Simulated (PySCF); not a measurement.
C$_{6}$H$_{8}$, charge +1, doublet (typed; the unrestricted solution is spin-contaminated), at a GFN2-xTB geometry (a state made from the parent by changing its charge; the spin is typed, not shown lowest). Base run: MP2/STO-3G in PySCF.

Here is a job for PySCF.
```python
from pyscf import gto, scf, mp

mol = gto.Mole()
mol.atom = '''
    C     0.337779   -1.271194    0.508304
    C     1.386194   -0.463923    0.159040
    C     1.157608    0.836010   -0.350830
    C    -0.116734    1.303527   -0.524970
    C    -1.311245    0.518008   -0.206939
    C    -1.064175   -0.865465    0.386034
    H     0.527918   -2.259319    0.905064
    H     2.402560   -0.810937    0.272386
    H     2.004899    1.455624   -0.604686
    H    -0.276319    2.296121   -0.924034
    H    -1.917110    0.447628   -1.123899
    H    -1.955443    1.119933    0.450979
    H    -1.599548   -1.639928   -0.182951
    H    -1.523515   -0.950894    1.383305
'''
mol.basis = 'sto-3g'
mol.charge = 1
mol.spin = 1
mol.verbose = 5
mol.build()

mf = scf.UHF(mol)
mf.kernel()

pt = mp.MP2(mf, frozen=6)
pt.kernel()
print('E(MP2) = %.10f' % pt.e_tot)
```

Variants of this job, named by their change:

```csv
change,basis functions,E (Eh),MP2 correlation (Eh),SCF-reference HOMO (eV)
base,38,-229.14245,-0.29967,-14.26
basis = pcseg-0,70,-231.41679,-0.49707,-14.91
basis = 6-31G,70,-231.98029,-0.48555,-14.66
basis = 3-21G,70,-230.77892,-0.49194,-14.76
basis = 6-31G*,100,-232.29207,-0.70820,-14.80
basis = def2-SV(P),100,-232.08711,-0.69972,-14.96
basis = pcseg-1,124,-232.26727,-0.75580,-14.85
basis = def2-SVP,124,[?],[?],[?]
basis = cc-pVDZ,124,-232.35133,-0.74985,-14.81
basis = 6-31+G*,124,[?],[?],-14.81
basis = pc-1,124,-232.27072,-0.75585,-14.85
basis = 6-31G**,124,[?],[?],[?]
```

Task: Fill in the missing entries.

Result: 
- basis = def2-SVP, E (Eh): -232.16271
- basis = def2-SVP, MP2 correlation (Eh): -0.75073
- basis = def2-SVP, SCF-reference HOMO (eV): -14.89
- basis = 6-31+G*, E (Eh): -232.29843
- basis = 6-31+G*, MP2 correlation (Eh): -0.71253
- basis = 6-31G**, E (Eh): -232.35279
- basis = 6-31G**, MP2 correlation (Eh): -0.75467
- basis = 6-31G**, SCF-reference HOMO (eV): -14.77

Totals compare only among sets that treat the same electrons; sets with core potentials leave the core out.

Open shells are given as the SCF converged; they aren't shown to be the lowest states, and a large step between rows can be another state.
